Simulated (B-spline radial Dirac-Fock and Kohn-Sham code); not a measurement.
Binding energies of Bh³²⁺

System: the Bh³²⁺ ion, configuration 1s2 2s2 2p6 3s2 3p6 3d10 4s2 4p6 4d10 4f14 5s2 5p6 5d7 (predicted ground configuration); nuclear rms radius 5.9733 fm (A = 270).

Input of the calculation (task.json; shells as n, l, electrons):

```json
{"items": [{
  "Z": 107,
  "q": 32,
  "cfg": [[1, 0, 2], [2, 0, 2], [2, 1, 6], [3, 0, 2], [3, 1, 6], [3, 2, 10], [4, 0, 2], [4, 1, 6], [4, 2, 10], [4, 3, 14], [5, 0, 2], [5, 1, 6], [5, 2, 7]],
  "A": 270,
  "rrms": 5.9733,
  "do": ["binding"]
}]}
```

Command: `python xray_run.py task.json out`

Model: Dirac-Fock (average of configuration) total-energy differences with a finite nucleus, the Breit interaction including its frequency dependence, and self-energy and vacuum-polarisation corrections. Program: a radial finite-basis atomic code. Correlation and solid-state effects are left out. Energies are counted from the vacuum level. Subshells whose hole state is unreliable or did not converge are left out.

All terms are in eV, carry their sign (relaxation lowers the binding energy) and add up to the binding energy; ⟨r⟩ is the mean radius of the orbital in the initial state.

| subshell | −ε (Koopmans) | relaxation | Breit | self-energy | vacuum polarisation | binding energy | ⟨r⟩ (bohr) |
| --- | --- | --- | --- | --- | --- | --- | --- |
| K | 171204.0 | -106.67 | -828.63 | -655.08 | 210.12 | 169823.7 | 0.011 |
| L1 | 35018.1 | -57.06 | -112.97 | -120.57 | 38.57 | 34766.1 | 0.044 |
| L2 | 33986.9 | -64.44 | -187.83 | -22.04 | 8.06 | 33720.6 | 0.035 |
| L3 | 25590.5 | -54.16 | -85.87 | -11.02 | -1.03 | 25438.4 | 0.047 |
| M1 | 10060.4 | -27.36 | -24.31 | -28.14 | 9.28 | 9989.9 | 0.116 |
| M2 | 9580.1 | -29.41 | -40.24 | -5.94 | 2.17 | 9506.7 | 0.107 |
| M3 | 7552.6 | -24.14 | -17.42 | -3.19 | -0.33 | 7507.5 | 0.130 |
| M5 | 6455.1 | -26.72 | -11.27 | 0.62 | -0.34 | 6417.4 | 0.117 |
| N1 | 3511.0 | -8.64 | -6.52 | -8.00 | 2.66 | 3490.5 | 0.248 |
| N2 | 3281.7 | -9.01 | -10.71 | -1.56 | 0.61 | 3261.0 | 0.244 |
| N3 | 2702.5 | -6.74 | -4.13 | -0.82 | -0.12 | 2690.7 | 0.283 |
| N5 | 2247.5 | -6.80 | -2.15 | 0.23 | -0.11 | 2238.6 | 0.286 |
| N6 | 1782.0 | -8.02 | -0.91 | 0.47 | -0.09 | 1773.5 | 0.265 |
| N7 | 1753.5 | -7.68 | -0.25 | 0.36 | -0.09 | 1745.9 | 0.270 |
| O1 | 1523.9 | -1.46 | -2.06 | -2.48 | 0.83 | 1518.7 | 0.482 |
| O2 | 1417.4 | -1.48 | -3.22 | -0.46 | 0.19 | 1412.5 | 0.488 |
| O3 | 1238.5 | -1.03 | -1.22 | -0.24 | -0.04 | 1236.0 | 0.551 |
| O4,5 | 1061.8 | -0.92 | -0.73 | 0.11 | -0.04 | 1060.2 | 0.586 |

For the deepest level, K (1s), the Breit terms make up -0.488 % of the binding energy, QED -0.262 % and orbital relaxation -0.063 %.

Spin-orbit splittings: 2p 8282.2 eV, 3p 1999.2 eV, 4p 570.4 eV, 4f 27.62 eV, 5p 176.5 eV.

Going to the tabulated ground configuration of the next ion removes an electron from O4,5 (5d), computed at 1060.2 eV. NIST lists 1049 ± 4 eV as the ionisation energy of this species (theoretical), -11.22 eV from the computed value. Where a p, d or f shell is open in either ion the computed value averages over both j values and all terms, while the table refers to the lowest levels; that difference holds spin-orbit splitting (largest in heavy or highly charged ions), term energies where several electrons share open shells, and correlation, and it can reach 10 % or more.
